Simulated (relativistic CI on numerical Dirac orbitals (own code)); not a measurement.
# Electric-dipole lines of Bk XXXIV

Computed by Dirac-Coulomb-Breit CI, orbitals from a KLI potential per configuration, a model potential for QED, unscaled Slater integrals (own radial code, finite nucleus).

Configurations in the expansion (outside the closed core [Kr] 4d10): 4f14.5s2.5p2, 4f14.5s.5p3, 4f14.5s2.5p.5d, 4f14.5p4, 4f14.5s2.5d2, 4f14.5s.5p2.5d, 4f14.5s2.5p.5f, 4f14.5s2.5p.5g, 4f14.5p2.5d2, 4f14.5s.5p2.5f, 4f14.5s2.5f2, 4f12.5s2.5p4, 4f13.5s2.5p3, 4f14.5p3.5d, 4f13.5s.5p4, 4f14.5s.5p.5d2, 4f14.5s.5p2.5g, 4f14.5s2.5d.5f, 4f14.5s2.5p.6s, 4f14.5s2.5d.6s, 4f14.5s2.5g2, 4f14.5p2.5f2, 4f14.5s2.5p.6p, 4f14.5p3.5f, 4f14.5s2.5d.5g, 4f14.5s.5p.5d.5f, 4f13.5s.5p3.5d, 4f14.5p3.6s, 4f13.5s2.5p2.5d, 4f13.5s2.5p.5d2, 4f14.5s.5p.5d.6s, 4f14.5s.5p2.6s, 4f14.5s2.5f.6s, 4f14.5s2.5p.6d, 4f14.5p2.5g2, 4f14.5s2.6s2. Levels of other configurations are missing.

```tsv
λ vac (nm)	Lower	Upper	A (s⁻¹)	log gf	S velocity/length
5.2742	4f13.5s2.5p3 3G_5 [30]	4f13.5s2.5p2.5d 3G°_5 [324]	2.57e+12	1.07	0.96
5.2908	4f14.5s2.5p.5d 3F°_2 [8]	4f14.5s2.5d2 3F_2 [78]	1.54e+12	0.51	1.00
5.3101	4f13.5s2.5p3 3G_5 [30]	4f13.5s2.5p2.5d 3F°_4 [321]	2.29e+12	0.94	1.00
5.3169	4f13.5s2.5p3 3F_4 [34]	4f13.5s2.5p2.5d 3G°_5 [335]	2.17e+12	1.00	0.98
5.3202	4f13.5s2.5p3 3G_5 [30]	4f13.5s2.5p2.5d 3H°_6 [318]	2.25e+12	1.09	0.98
5.3254	4f13.5s2.5p3 3G_4 [37]	4f13.5s2.5p2.5d 3I°_5 [395]	2.23e+12	1.02	0.98
5.3541	4f14.5s.5p3 3D°_1 [5]	4f14.5s.5p2.5d 3F_2 [63]	1.28e+12	0.44	1.00
5.3856	4f14.5s.5p2.5d 3D_2 [19]	4f14.5s.5p.5d2 5F°_2 [182]	2.54e+12	0.74	0.94
5.3960	4f14.5s2.5p2 3P_0 [1]	4f14.5s2.5p.5d 3D°_1 [9]	2.45e+12	0.51	0.99
5.4027	4f14.5s2.5p2 3P_1 [2]	4f14.5s2.5p.5d 3P°_1 [23]	1.56e+12	0.31	0.99
5.4331	4f14.5s.5p2.5d 3D_3 [20]	4f14.5s.5p.5d2 3F°_4 [210]	1.83e+12	0.86	0.95
5.4340	4f14.5s2.5p2 3P_1 [2]	4f14.5s2.5p.5d 3D°_2 [22]	9.18e+11	0.31	0.99
5.4412	4f14.5s.5p3 3P°_2 [4]	4f14.5s.5p2.5d 3D_2 [54]	1.79e+12	0.60	1.00
5.4588	4f14.5s.5p3 3P°_2 [4]	4f14.5s.5p2.5d 5P_3 [52]	1.43e+12	0.65	1.00
5.4652	4f14.5s.5p2.5d 3D_3 [20]	4f14.5s.5p.5d2 5D°_3 [209]	1.95e+12	0.79	0.94
5.4668	4f14.5s2.5p.5d 3F°_3 [11]	4f14.5s2.5d2 1G_4 [95]	1.75e+12	0.85	1.00
5.4675	4f14.5s2.5p2 1D_2 [3]	4f14.5s2.5p.5d 3F°_3 [25]	1.67e+12	0.72	0.99
5.5053	4f14.5s2.5p2 1D_2 [3]	4f14.5s2.5p.5d 3D°_2 [22]	1.18e+12	0.43	0.99
5.5846	4f14.5s2.5p.5d 3D°_1 [9]	4f14.5s2.5d2 3F_2 [78]	2.25e+12	0.72	0.99
6.5616	4f14.5s2.5p.5d 3F°_2 [8]	4f14.5s.5p2.5d 3G_3 [57]	1.66e+12	0.87	0.98
6.6580	4f14.5s2.5p.5d 3D°_1 [9]	4f14.5s.5p2.5d 3F_2 [63]	1.32e+12	0.64	0.97
6.6904	4f14.5s2.5p2 1D_2 [3]	4f14.5s.5p3 1D°_2 [16]	1.04e+12	0.54	0.98
6.8001	4f14.5s2.5p.5d 3P°_2 [10]	4f14.5s.5p2.5d 3D_3 [69]	8.58e+11	0.62	0.97
6.8617	4f14.5s2.5p2 3P_2 [6]	4f14.5s.5p3 3P°_2 [39]	1.00e+12	0.55	0.98
7.0346	4f14.5s2.5p.5d 3F°_3 [25]	4f14.5s2.5p.5f 1G_4 [142]	1.01e+12	0.83	0.97
8.2309	4f14.5s2.5p2 3P_2 [6]	4f14.5s2.5p.5d 3D°_3 [28]	9.70e+11	0.84	0.98
8.2457	4f14.5s.5p3 3D°_3 [13]	4f14.5s.5p2.5d 3F_4 [70]	5.68e+11	0.72	0.98
8.5579	4f14.5s2.5p2 3P_1 [2]	4f14.5s2.5p.5d 3P°_2 [10]	3.60e+11	0.30	0.98
8.5904	4f14.5s.5p3 3P°_2 [4]	4f14.5s.5p2.5d 3D_3 [20]	3.36e+11	0.41	0.98
8.7037	4f14.5s2.5p2 1D_2 [3]	4f14.5s2.5p.5d 3F°_3 [11]	3.13e+11	0.40	0.98
```

Terms are leading LS components. Brackets give the number of a level in order of energy, since labels repeat. The list gives strong lines, with weight on those to low levels, among the lowest 400 of 3072 levels, so that lines to higher ones, which can be the strongest, are missing. Levels whose partners in the same complex of configurations lie outside the list can be far off, and so can their lines. Rates are taken at the computed energies, electric ones in the length gauge. A velocity-to-length ratio far from 1 marks an uncertain rate.

At this charge energies of transitions that change n are usually good to better than 1 %, and those within a shell (Δn = 0) to a few per cent.

Question: From the table, what is the radiative lifetime of 4f14.5s2.5d2 3F_2?

Answer: The listed rates from this level add up to about 3.78e+12 s⁻¹, 99 % of its decay; with all channels τ = 2.61e-13 s.

LS names give the leading component of a level, which can be under half, so a name can repeat, a term be missing and a line seem to break the LS rules.

Timing: the run behind this took 4.5 s of wall time on one thread (processor not recorded).
